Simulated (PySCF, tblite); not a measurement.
Species: C10H9N.
Structure used (GFN2-xTB), in Å, numbered top down from 1:
```xyz
20
C10H9N angstrom
C     -3.332   -1.468   -0.870
N     -3.154   -0.434   -0.182
C     -1.969    0.284   -0.181
C     -2.040    1.678   -0.220
C     -0.883    2.430   -0.162
C      0.351    1.817   -0.035
C      0.431    0.426    0.030
C      1.688   -0.214    0.165
C      2.752   -0.764    0.271
C      4.034   -1.420    0.394
C     -0.731   -0.338   -0.051
H     -2.608   -1.876   -1.583
H     -4.273   -1.991   -0.772
H     -3.007    2.148   -0.318
H     -0.945    3.508   -0.207
H      1.255    2.404    0.021
H      3.911   -2.410    0.832
H      4.696   -0.831    1.029
H      4.492   -1.524   -0.590
H     -0.673   -1.415    0.017
```

The calculation used PBE0/pcSseg-1 in PySCF (dipole) on a GFN2-xTB geometry, gas phase.

Take the most abundant isotopes and a rigid rotor. The values belong to one conformer with, in the numbering `[CH2:1]=[N:2][c:3]1[cH:4][cH:5][cH:6][c:7]([C:8]#[C:9][CH3:10])[cH:11]1`, C1–N2–C3–C4 137°.

What are A, B and C (cm⁻¹)?

Ia = 240.18, Ib = 825.49, Ic = 1053.81 u·Å²; 505379 MHz·u·Å²/I gives 2104, 612.2 and 479.6 MHz, that is A = 0.07019, B = 0.02042, C = 0.01600 cm⁻¹.

What kind of rotor is it?

An asymmetric top: κ = (2 × 612.2 − 2104 − 479.6)/(2104 − 479.6) = -0.84.

Is it planar, by Δ = Ic − Ia − Ib?

Not planar: Δ = Ic − Ia − Ib = -11.87 u·Å². For a rigid frame Δ = −2 Σ m c², so Σ m c² = 5.93 u·Å² lies off the ab plane: 2.92 from hydrogen and 3.01 from heavier atoms. The atom farthest from that plane is 1.10 Å away.

Which types of transition are allowed, and where do some lines up to J = 2 fall?

The dipole components are |μa| = 1.21 D, |μb| = 1.02 D, |μc| = 1.07 D. The squared components, which scale the intensities, stand as 1.00 : 0.71 : 0.78 (a : b : c). Some lines, for components of 0.1 D or more:

```
type  branch         J(Ka,Kc)   MHz  lower level (cm⁻¹)
   a       Q  2(1,1) ← 2(1,2)   398               0.155
   b       R  2(0,2) ← 1(1,1)   683               0.086
   a       R  1(0,1) ← 0(0,0)  1092               0.000
   c       Q  2(1,2) ← 2(0,2)  1368               0.109
   c       Q  1(1,1) ← 1(0,1)  1492               0.036
   b       Q  1(1,0) ← 1(0,1)  1625               0.036
   b       Q  2(1,1) ← 2(0,2)  1766               0.109
   a       R  2(1,2) ← 1(1,1)  2051               0.086
   a       R  2(0,2) ← 1(0,1)  2175               0.036
   a       R  2(1,1) ← 1(1,0)  2316               0.091
   b       R  1(1,1) ← 0(0,0)  2584               0.000
   c       R  1(1,0) ← 0(0,0)  2716               0.000
   b       R  2(1,2) ← 1(0,1)  3543               0.036
   c       R  2(1,1) ← 1(0,1)  3941               0.036
   c       Q  2(2,1) ← 2(1,1)  4476               0.168
   b       Q  2(2,0) ← 2(1,1)  4484               0.168
   b       Q  2(2,1) ← 2(1,2)  4874               0.155
   b       R  2(2,1) ← 1(1,0)  6792               0.091
   c       R  2(2,0) ← 1(1,0)  6801               0.091
   c       R  2(2,1) ← 1(1,1)  6925               0.086
   b       R  2(2,0) ← 1(1,1)  6933               0.086
```

Estimate the classical rotational partition function at 100 K, 200 K and 298.15 K.

Point group C1, symmetry number σ = 1; q = (√π/σ)·√((kT/h)³/(ABC)), k/h = 20836.6 MHz/K: 214000 at 100 K, 607000 at 200 K, 1100000 at 298.15 K.

Its GFN2-xTB frequencies are all real (lowest 31 cm⁻¹). These are rigid-rotor constants of the computed structure; measured ground-state constants (B0) also hold zero-point vibration. A rigid rotor knows nothing of internal rotation, which can split or shift real lines. Quadrupole hyperfine structure (14N) is left out.

Time: 46 s. Hardware: one thread, Arm Neoverse V1, shared host. This is the PBE0/pcSseg-1 job that gave the dipole, with the shieldings it also computed.
